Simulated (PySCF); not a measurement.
# A single-point calculation

[La(COT)(NH2)2]− (singlet). PySCF 2.14.0, RKS B3LYP, La lcecp-1-SVP with ECP46, C def2-SVP, H def2-SVP, N def2-SVP; non-relativistic Hamiltonian with scalar-relativistic core potentials where named; density fitting; no spin-orbit coupling. Purpose: level B3LYP.

```python
mol = gto.M(atom='''
La     0.00000     0.00000    -0.57697
C      1.86174     0.02428     1.64491
C      1.29872     1.32924     1.59309
C     -0.02810     1.85859     1.55574
C     -1.33886     1.29878     1.60947
C     -1.86174    -0.02428     1.64491
C     -1.29872    -1.32924     1.59309
C      0.02810    -1.85859     1.55574
C      1.33886    -1.29878     1.60947
H      2.96545     0.04171     1.61737
H      2.06701     2.11887     1.52029
H     -0.04059     2.95961     1.47105
H     -2.12934     2.06807     1.56036
H     -2.96545    -0.04171     1.61737
H     -2.06701    -2.11887     1.52029
H      0.04059    -2.95961     1.47105
H      2.12934    -2.06807     1.56036
N      1.67118    -0.19044    -2.24781
H      2.65721    -0.46956    -2.12943
H      1.57725     0.02517    -3.25184
N     -1.67118     0.19044    -2.24781
H     -2.65721     0.46956    -2.12943
H     -1.57725    -0.02517    -3.25184''',
    basis={'La': 'lcecp-1-SVP', 'C': 'def2-SVP', 'H': 'def2-SVP', 'N': 'def2-SVP'},
    ecp={'La': 'lcecp-1-SVP'},
    charge=-1, spin=0)
mf = dft.RKS(mol, xc='B3LYP')
mf.grids.atom_grid = (75, 302)  # f atoms: unpruned, at least (60, 302)
mf = mf.density_fit()  # fitting sets: La AutoAux, C def2-universal-JKFIT, H def2-universal-JKFIT, N def2-universal-JKFIT
mf.conv_tol = 1e-08; mf.max_cycle = 55
mf.kernel(dm0)  # dm0: converged density of the relaxed state
mf.nuc_grad_method().kernel()
```

Run from Python with OMP_NUM_THREADS=4; the lines above give its settings. Where DIIS fails, smearing, a level shift and second-order steps follow.
It took 34 s on 4 threads of Arm Neoverse V1, on a shared host, from an already converged density.

Problem. Where do the frontier levels lie, over both spins?

Solution. HOMO -0.76 eV, LUMO 2.84 eV. The large-core potential holds the 4f shell empty.

Problem. What does the SCF print?

Solution. 
```
init E= -452.975280293088
cycle= 1 E= -452.977896608964  delta_E= -0.00262  |g|= 0.0674  |ddm|= 0.36
cycle= 2 E= -452.975120573773  delta_E= 0.00278  |g|= 0.126  |ddm|= 0.25
cycle= 3 E= -452.979154332143  delta_E= -0.00403  |g|= 0.00928  |ddm|= 0.143
cycle= 4 E= -452.979181732939  delta_E= -2.74e-05  |g|= 0.00178  |ddm|= 0.0214
...
cycle= 7 E= -452.979182717349  delta_E= -1.07e-08  |g|= 3.81e-05  |ddm|= 0.000318
cycle= 8 E= -452.979182717705  delta_E= -3.56e-10  |g|= 1.47e-05  |ddm|= 8.37e-05
Extra cycle  E= -452.979182717598  delta_E= 1.07e-10  |g|= 2.51e-05  |ddm|= 4.93e-05
converged SCF energy = -452.979182717598
```

Problem. What are the Mulliken charges and spins?

Solution. 
```
atom  charge (e)  spin (e)
 La1       0.705     0.000
  C2      -0.049     0.000
  C3      -0.083     0.000
  C4      -0.111     0.000
  C5      -0.077     0.000
  C6      -0.049     0.000
  C7      -0.083     0.000
  C8      -0.111     0.000
  C9      -0.077     0.000
 H10      -0.045     0.000
 H11      -0.040     0.000
 H12      -0.038     0.000
 H13      -0.044     0.000
 H14      -0.045     0.000
 H15      -0.040     0.000
 H16      -0.038     0.000
 H17      -0.044     0.000
 N18      -0.509     0.000
 H19       0.069     0.000
 H20       0.076     0.000
 N21      -0.509     0.000
 H22       0.069     0.000
 H23       0.076     0.000
```

Problem. What forces act on the atoms (eV/Å)?

Solution. 
```
La   0.00  0.00 -0.16
C    0.06  0.01  0.01
C    0.05  0.05  0.02
C    0.00  0.09  0.03
C   -0.04  0.05  0.02
C   -0.06 -0.01  0.01
C   -0.05 -0.05  0.02
C    0.00 -0.09  0.03
C    0.04 -0.05  0.02
H   -0.27  0.00  0.01
H   -0.18 -0.19  0.03
H    0.00 -0.27  0.03
H    0.19 -0.19  0.02
H    0.27  0.00  0.01
H    0.18  0.19  0.03
H    0.00  0.27  0.03
H   -0.19  0.19  0.02
N    0.33 -0.03 -0.32
H   -0.28  0.08 -0.04
H    0.03 -0.07  0.28
N   -0.33  0.03 -0.32
H    0.28 -0.08 -0.04
H   -0.03  0.07  0.28
```
Forces carry noise of the integration grid, about 0.01 to 0.03 eV/Å.

The geometry was relaxed with PBE (La lcecp-1-SVP with ECP46, C def2-SVP, H def2-SVP, N def2-SVP).
